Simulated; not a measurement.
Reactions of `CC(F)=[CH][GeH3]`.

Isolated molecules relaxed with PBE0-D4/def2-TZVP; ΔE leaves out vibrations. CCSD(T)/CBS adds triple-zeta CCSD(T) − MP2 to the extrapolated MP2 energy (def2 sets, frozen cores). This one scheme is used for every species. Double bonds are as drawn, so ΔE can hold a change between cis and trans. For Br, Ge outer-core shells are correlated without core-valence functions, which leaves a few kJ/mol of doubt a bond. Scalar relativity is left out up to krypton. One conformer a species, not always the lowest.

Question: Order these by ΔE at CCSD(T)/CBS, lowest first. (Estimate.)
A. `C/C(F)=[CH]/[GeH3]` + `BrC1CO1` → `[GeH3][CH]1CO1` + `C/C(F)=C/Br`
B. `C/C(F)=[CH]/[GeH3]` + `CCN` → `CC[NH][GeH3]` + `C=C(C)F`
C. `C/C(F)=[CH]/[GeH3]` + `N#CCCO` → `COCCC#N` + `F/C=[CH]/[GeH3]`
D. `C/C(F)=[CH]/[GeH3]` + `N[SiH](F)Cl` → `F[SiH](Cl)[NH][GeH3]` + `C=C(C)F`
E. `C/C(F)=[CH]/[GeH3]` + `BOCN` → `BO[CH2][GeH3]` + `C/C(F)=C/N`
F. `C/C(F)=[CH]/[GeH3]` + `C1[SiH2]S1` → `[GeH3][SiH]1CS1` + `C=C(C)F`
G. `C/C(F)=[CH]/[GeH3]` + H₂O → `C/C(F)=C\O` + GeH₄

Answer: F (-30.5 kJ/mol), D (-17.5 kJ/mol), B (-6.4 kJ/mol), A (+27.9 kJ/mol), E (+36.1 kJ/mol), C (+70.1 kJ/mol), G (+89.1 kJ/mol).

Largest T1 diagnostic: 0.013, for `BOCN`.

Wall-clock times of runs on species here: PBE0-D4/def2-TZVP vibrational analysis (11 runs), 0.8 s to 3.8 min each. They ran on 2 to 4 threads of various AMD EPYC and Arm Neoverse processors (where recorded), plus one NVIDIA H100 GPU for one of the runs. Some shared hosts and GPUs; development build.
